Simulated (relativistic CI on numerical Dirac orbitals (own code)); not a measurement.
**Lv LXX: q coefficients and field-shift factors**

Calculated at this level of theory: Dirac-Coulomb-Breit CI, separate exchange-only KLI orbitals for each configuration, derivatives by finite differences, unscaled Slater integrals, QED left out (own radial code, finite nucleus).

CI space (outside the closed core [Ar] 3d10): 4s2 4p6 4d10 4f, 4s2 4p6 4d9 4f2, 4s2 4p5 4d10 4f2, 4s2 4p6 4d10 5s, 4s2 4p6 4d10 5p, 4s2 4p6 4d9 4f 5s, 4s 4p6 4d10 4f2, 4s2 4p6 4d10 5d. Levels of other configurations are missing.

With x = (α/α₀)² − 1 an excitation energy changes as ω = ω₀ + qx; K = 2q/ω₀ is the relative enhancement. Terms are leading LS components, so labels can repeat. The field-shift factor is F = δν/δ⟨r²⟩ for the transition from the lowest level.

Lowest level 4s2 4p6 4d10 4f 2F°_5/2.

```csv
Level,ω₀ (cm⁻¹),q (cm⁻¹),K,F (GHz/fm²)
4s2 4p6 4d10 4f 2F°_7/2,453336,418000,1.84,211
4s2 4p6 4d9 4f2 4G_5/2,3266787,27350,0.0167,818
4s2 4p6 4d9 4f2 4F_3/2,3274708,38360,0.0234,819
4s2 4p6 4d9 4f2 4G_7/2,3307837,29520,0.0178,822
4s2 4p6 4d9 4f2 2K_13/2,3320361,12730,0.00767,820
4s2 4p6 4d9 4f2 4H_9/2,3346104,20400,0.0122,821
4s2 4p6 4d9 4f2 4I_11/2,3364426,16620,0.00988,824
4s2 4p6 4d9 4f2 2D_5/2,3367041,31590,0.0188,829
4s2 4p6 4d9 4f2 4G_7/2,3407872,24450,0.0144,830
4s2 4p6 4d9 4f2 4D_3/2,3410615,36440,0.0214,833
4s2 4p6 4d9 4f2 4P_1/2,3439834,37440,0.0218,827
4s2 4p6 4d9 4f2 2H_9/2,3443242,22770,0.0132,833
4s2 4p6 4d9 4f2 2D_5/2,3578302,42110,0.0235,848
```

At this charge energies of transitions that change n are usually good to better than 1 %, and those within a shell (Δn = 0) to a few per cent.
